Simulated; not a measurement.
`C=[CH][AlH][CH3]` + HCl → `[CH3][AlH][Cl]` + ethylene  (ligand exchange at the Al–C bond)

Calculated with an electronic-structure code (gas phase, PBE0-D4/def2-TZVP geometries, no zero-point term in ΔE). CBS: MP2 limit from def2 TZ/QZ plus the TZ coupled-cluster correction, frozen cores. This one scheme is used for every species. DFT in def2-TZVPP. Each species was taken in one conformer, which may not be the lowest.

**Question.** Is it downhill or uphill in electronic energy at CCSD(T)/CBS, and by how much? (Estimate.)

**Answer.** The calculation gave: Downhill: ΔE = -166.6 kJ/mol.

**Question.** What do these levels give: ωB97M-V, r2SCAN, PBE0, BHLYP, MP2/def2-QZVPP, SCS-MP2/def2-QZVPP? (Best estimate.)

**Answer.** Computed: ωB97M-V -166.6, r2SCAN -170.0, PBE0 -167.1, BHLYP -174.9, MP2/def2-QZVPP -168.0, SCS-MP2/def2-QZVPP -168.4 kJ/mol.

Largest T1 diagnostic among the species: 0.011.

From BLYP to BHLYP (50 % exact exchange), in def2-TZVPP and without D4, ΔE moves by −7.2 kJ/mol. The D4 term adds +4.3 kJ/mol with B3LYP and +2.5 kJ/mol with PBE0; it sums over pairs of atoms, weighted by their polarisabilities, and B3LYP, whose exchange is more repulsive, gets the larger term. Leaving LDA and LC-ωPBE aside and taking each functional with its dispersion term where it has one, the values, not all of them listed here, spread over 13.4 kJ/mol, from BHLYP-D4 to revPBE-D4. LDA lies +4.4 kJ/mol from PBE without D4.

B3LYP here is the variant with VWN-RPA as its local correlation; programs differ in this.

Wall times of runs on species here (2 to 11 atoms): LC-wPBE/def2-TZVPP single point, 0.65 s; BHLYP-D4/def2-TZVPP single point (4 runs), 0.25 to 2.1 s each; wB97M-V/def2-TZVPP single point (4 runs), 0.8 to 7.5 s each; PBE0-D4/def2-TZVP vibrational analysis (4 runs), 1.5 s to 2.9 min each. They ran on 2 threads of AMD EPYC 7R13 (where recorded). Some hosts were shared with other jobs. The program was a development build.
